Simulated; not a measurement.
Trial structure: [BO(CH3)2]−, start shape: T-shaped, trans C/C.

```xyz
10

B     -0.1358     0.0000     0.0000
C     -0.1358     0.0000     1.6092
H     -1.1633     0.0000     1.9730
H      0.3780    -0.8898     1.9730
H      0.3780     0.8898     1.9730
C     -0.1358     0.0000    -1.6092
H      0.8917     0.0000    -1.9730
H     -0.6495    -0.8898    -1.9730
H     -0.6495     0.8898    -1.9730
O      1.2220     0.0000     0.0000
```
Charge -1, spin multiplicity 1.

Method: PBE0-D3(BJ)/def2-TZVPD, restricted.

After 10 energy evaluations the energy has fallen by 3.49 eV and the intended bonds are there, in a shape that is trigonal planar. The end point (Cs): first-order saddle, 96i cm⁻¹. The lowest imaginary mode moves mainly H4, H5, H3. The symmetry of the start probably held the run here.
Displaced along the imaginary mode, the structure relaxes by a further 0.018 eV and now the bonds are those of the previous point, in a shape that is trigonal planar (now against before: another conformation, C–B–C–H torsions 58/60/179° against 0/59/122/180°). The end point (C2v): minimum.

Final distances B1–C2 1.640 Å, B1–C6 1.640 Å, B1–O10 1.290 Å; angles at B1 113, 124, 124°.

Bonds are judged by distance (1.2 times the sum of covalent radii, 1.32 for bridging hydrogen, 1.5 where pieces are held stiffly; atoms across a flat four-ring of two O, N, S or halogen bridges, and doubly bridged s-block atoms, are not joined).
